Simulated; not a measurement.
Species: GeO, charge 0, triplet. This triplet is an excited state, 3.5 eV above the singlet at CCSD(T)/cc-pV5Z. GeO (SMILES [O]=[Ge], triplet).
B3LYP-D3(BJ)/def2-TZVP minimum from the program:
```
O
Ge 1 1.8674
```
Charge 0, spin multiplicity 3.

Total energies in cc-pVTZ, 10 correlated electrons, 15 frozen orbitals. Open shells are spin-unrestricted; no spin-orbit coupling. Correlated methods leave the cores frozen (noble-gas shells, and filled d and f shells in the p block). No relativity. The UHF reference of GeO ([O]=[Ge], triplet) is spin-contaminated (<S^2> up to 0.04 over the pure value in the sets run). The spin of GeO ([O]=[Ge], triplet) was assumed, and the state is the lowest solution found for it. It is a π→π* triplet with both unpaired electrons in the same π plane. Such a single determinant breaks the axial symmetry and mixes ³Σ⁺ with ³Δ, so the state is multireference: the largest double amplitude grows from 0.06 in CCSD to 0.31 in CCSDT. The differences below partly reflect this, and CCSDT(Q) itself may not be converged here.

| method | program | energy (Eh) | minus CCSDT(Q) (mEh) |
|---|---|---|---|
| HF | unnamed code | -2150.23101 | 293.73 |
| MP2 | unnamed code | -2150.48509 | 39.66 |
| CCSD | unnamed code | -2150.50808 | 16.67 |
| CCSD(T) | unnamed code | -2150.51869 | 6.06 |
| CCSDT(Q) | unnamed code | -2150.52475 | 0.00 |

Rough core times of the program's runs on a shared machine: CCSD(T) 30 s, CCSDT(Q) 5 min.
